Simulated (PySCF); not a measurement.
Electron correlation in Ho (holmium, neutral)

[Xe] 4f10 6s2 6p1, one real determinant (an excited configuration). All numbers are calculated (PySCF 2.14, scalar relativity by spin-free X2C-1e, in cc-pVDZ-X2C (8s7p5d3f1g, 84 functions)). Frozen: [Kr] 4d10; 21 electrons correlated.

| level | correlation energy (mhartree) |
| --- | --- |
| CCSD | -627.85 |
| (T) | -25.46 |
| CCSD(T) | -653.31 |

Diagnostics: T1 = 0.044, D1 = 0.2295, largest double amplitude 0.130.

Problem. Is a single reference adequate?

Solution. Not fully. The real determinant used has ⟨L²⟩ near 36 against 56 for a pure K term, so it mixes terms. Spin-orbit coupling, absent here, splits the open shell strongly. T1 exceeds 0.03, a sign that the reference determinant is poor.

The basis was made for the ground configuration and has no added diffuse functions, which can raise the energy of the promoted electron.

The reference is one real determinant that mixes LS terms of this configuration.
